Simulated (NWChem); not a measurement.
# InH5O; SMILES of its parts O.[InH3]

```xyz
7

In    -0.0430    -0.3870     0.0191
H      1.5882    -0.3836    -0.6349
H     -0.2270    -0.4132     1.7668
H     -1.4007    -0.7528    -1.0115
O     -0.1332     2.0581    -0.0191
H      0.7513     2.3505    -0.3138
H     -0.1791     2.3356     0.9166
```
Atoms are numbered in this order, from 1.

Level: PBE-D3(BJ)/def2-SVP with def2 effective core potentials on In (NWChem), optimised geometry, unscaled harmonic frequencies. def2 effective core potentials on In; no spin-orbit coupling.

List the harmonic frequencies with IR intensities, and the thermochemistry.


```tsv
frequency (cm⁻¹)	IR intensity (km/mol)
98	47.4
239	27.0
247	8.9
293	76.7
438	217.8
548	0.2
583	154.9
589	163.5
626	156.1
1577	50.0
1686	344.2
1690	118.9
1731	210.9
3677	49.1
3774	85.3
```

```
Item                                                                               Result
-----------------------------------------------------------------------  ----------------
zero-point energy                                                           25.4 kcal/mol
thermal correction to the enthalpy at 298.15 K (with zero-point energy)     29.8 kcal/mol
heat capacity Cv                                                         18.9 cal/(mol K)
entropy at 298.15 K and 1 atm (symmetry number 1)                        75.0 cal/(mol K)
```

Rigid rotor and harmonic oscillator; modes under 100 cm⁻¹ make the entropy uncertain.
